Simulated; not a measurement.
Ideal-gas functions of CH₃FZn, SMILES `F[CH2][ZnH]` at 298.15 K and 1 bar, from a frequency run at PBE0-D4/def2-TZVP.

Molar mass 99.42 g/mol, point group Cs (symmetry number 1), electronic degeneracy 1, moments of inertia 13.829, 136.427, 147.126 u Å². Harmonic wavenumbers (cm⁻¹, unscaled): 183, 415, 459, 569, 682, 1018, 1245, 1267, 1462, 1904, 3033, 3085.

Use S(trans) = R[1.5 ln M + 2.5 ln T − 1.1517]; rotational temperatures θ = 24.2544 K / I; S(rot) = R[ln(√π/σ · √(T³/θAθBθC)) + 1.5]; for each mode x = 1.438777 ν̃/T, S = R[x/(eˣ − 1) − ln(1 − e⁻ˣ)] and H = RT x/(eˣ − 1); 1 cm⁻¹ = 0.0119627 kJ/mol; R = 8.31446 J/(mol·K).

Task: By hand: the entropy, in J/(mol·K).

Result: Translation 166.2. Rotation: θ = 1.7539, 0.1778, 0.1649 K, giving 100.6. Vibration, mode by mode: 9.61, 3.80, 3.22, 2.12, 1.37, 0.36, 0.14, 0.13, 0.06, 0.01, 0.00, 0.00, in all 20.8. Electronic 0.0. Sum 287.6 J/(mol·K).

Task: By hand: H − E and G − E in kJ/mol, counted from the electronic energy.

Result: Zero-point energy ½ × 15322 × 0.0119627 = 91.6; thermal vibration 4.0; translation, rotation and pV give 4 RT = 9.9. H − E = 105.5 kJ/mol, and G − E = 105.5 − 298.15 × 287.6/1000 = 19.8 kJ/mol.

Vibration gives 7 % of the entropy.

Wall times of runs on this molecule (6 atoms): PBE0-D4/def2-TZVP relaxation, 21 s; PBE0-D4/def2-TZVP vibrational analysis, 54 s. They ran on 2 threads of Intel Xeon Platinum 8175M. The hosts were shared with other jobs. The program was a development build.
